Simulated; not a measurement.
Results of a calculation; reference values are marked as such.
All-electron atom: Np4+ in [Rn] 5f3 (the NIST ground configuration).

Level of theory: Dirac Kohn-Sham, LDA (Slater exchange, Perdew-Zunger correlation), spin-unpolarised, spherical densities, finite nucleus; open shells fill j = l - 1/2 first; Fermi nuclear charge, rms radius 5.7436 fm (a radial shooting solver on a logarithmic mesh with Libxc functionals).

Energy parts (eV):
part                       energy
total                  -784860.04
kinetic                 965053.90
electron-nucleus      -2025966.00
Hartree                 288905.48
exchange-correlation    -12853.42

Orbitals (lengths in bohr, moments of r in powers of bohr; <r^-3> diverges for s and p1/2; r(90%) holds 90 % of the orbital's charge):
\begin{tabular}{lrrrrrrr}
orbital & occ. & eigenvalue (eV) & <r^-3> & r(90%) & <r^2> & <1/r> & small-component weight \\ \hline
1s1/2 & 2 & -118687.2 & - & 0.0249 & 0.0002545 & 124.7 & 1.30e-01 \\
2s1/2 & 2 & -22293.75 & - & 0.0881 & 0.003741 & 31.62 & 3.08e-02 \\
2p1/2 & 2 & -21536.68 & - & 0.0762 & 0.002567 & 31.62 & 3.10e-02 \\
2p3/2 & 4 & -17502.32 & 36730 & 0.0899 & 0.003730 & 23.07 & 2.61e-02 \\
3s1/2 & 2 & -5677.724 & - & 0.214 & 0.02421 & 11.50 & 1.06e-02 \\
3p1/2 & 2 & -5326.869 & - & 0.206 & 0.02169 & 11.42 & 1.06e-02 \\
3p3/2 & 4 & -4394.867 & 9149 & 0.232 & 0.02780 & 9.154 & 9.12e-03 \\
3d3/2 & 4 & -3829.874 & 1631 & 0.207 & 0.02082 & 9.061 & 9.02e-03 \\
3d5/2 & 6 & -3641.687 & 1247 & 0.214 & 0.02245 & 8.609 & 8.66e-03 \\
4s1/2 & 2 & -1484.959 & - & 0.451 & 0.1120 & 4.933 & 3.86e-03 \\
4p1/2 & 2 & -1325.285 & - & 0.454 & 0.1114 & 4.829 & 3.77e-03 \\
4p3/2 & 4 & -1080.675 & 2428 & 0.505 & 0.1388 & 4.047 & 3.20e-03 \\
4d3/2 & 4 & -823.8621 & 407.2 & 0.512 & 0.1378 & 3.870 & 3.00e-03 \\
4d5/2 & 6 & -778.9903 & 302.8 & 0.528 & 0.1465 & 3.710 & 2.86e-03 \\
4f5/2 & 6 & -440.9918 & 75.25 & 0.534 & 0.1392 & 3.449 & 2.52e-03 \\
4f7/2 & 8 & -429.1834 & 70.32 & 0.542 & 0.1434 & 3.390 & 2.47e-03 \\
5s1/2 & 2 & -362.9114 & - & 0.922 & 0.4771 & 2.202 & 1.26e-03 \\
5p1/2 & 2 & -300.0167 & - & 0.965 & 0.5163 & 2.092 & 1.17e-03 \\
5p3/2 & 4 & -240.8399 & 585.2 & 1.08 & 0.6435 & 1.801 & 9.73e-04 \\
5d3/2 & 4 & -148.0543 & 81.70 & 1.23 & 0.8083 & 1.581 & 7.79e-04 \\
5d5/2 & 6 & -139.2094 & 59.90 & 1.27 & 0.8620 & 1.521 & 7.36e-04 \\
6s1/2 & 2 & -86.6461 & - & 2.00 & 2.223 & 0.9467 & 3.22e-04 \\
6p1/2 & 2 & -67.6223 & - & 2.22 & 2.701 & 0.8507 & 2.66e-04 \\
6p3/2 & 4 & -56.9067 & 103.9 & 2.49 & 3.428 & 0.7376 & 2.11e-04 \\
5f5/2 & 3 & -41.9258 & 7.389 & 1.99 & 1.906 & 1.035 & 3.65e-04 \\
5f7/2 & 0 & -40.8221 & 6.778 & 2.03 & 1.986 & 1.013 & 3.52e-04 \\
6d3/2 & 0 & -33.9072 & 10.29 & 3.26 & 5.731 & 0.5615 & 1.26e-04 \\
6d5/2 & 0 & -32.7978 & 7.567 & 3.36 & 6.077 & 0.5435 & 1.19e-04 \\
7s1/2 & 0 & -30.9351 & - & 4.15 & 9.770 & 0.4350 & 8.63e-05 \\
7p1/2 & 0 & -25.3514 & - & 4.67 & 12.30 & 0.3885 & 7.18e-05 \\
7p3/2 & 0 & -22.7747 & 26.22 & 5.11 & 14.81 & 0.3524 & 6.23e-05 \\
6f5/2 & 0 & -15.3931 & 0.8180 & 5.76 & 17.75 & 0.3248 & 5.20e-05 \\
6f7/2 & 0 & -15.2688 & 0.7805 & 5.82 & 18.10 & 0.3225 & 5.17e-05 \\
\end{tabular}

The highest occupied level is 5f5/2 at -41.926 eV. Summed over all electrons, <r^2> = 47.11 bohr^2, which gives a Langevin (diamagnetic) susceptibility term of -37.3 x 10^-6 cm^3/mol. The density falls to 0.001 e/bohr^3 at r = 3.40 bohr. The electron density at the nucleus is 6.725e+06 e/bohr^3. For comparison, the ionisation energy in NIST's Atomic Spectra Database is 48 eV (theoretical). In exact Kohn-Sham theory the highest level is minus the ionisation energy, but local and semilocal functionals leave it too shallow, through self-interaction and a potential that decays too fast; potentials with the right tail come closer.

Run on one thread of a shared host, so times are rough (Arm Neoverse V2): 0.2 s of CPU time, 0.2 s wall, 15 iterations on 2266 mesh points.

Beside tabulated values, note that spin-unpolarised runs miss the spin-polarisation part of the exchange energy of open shells.
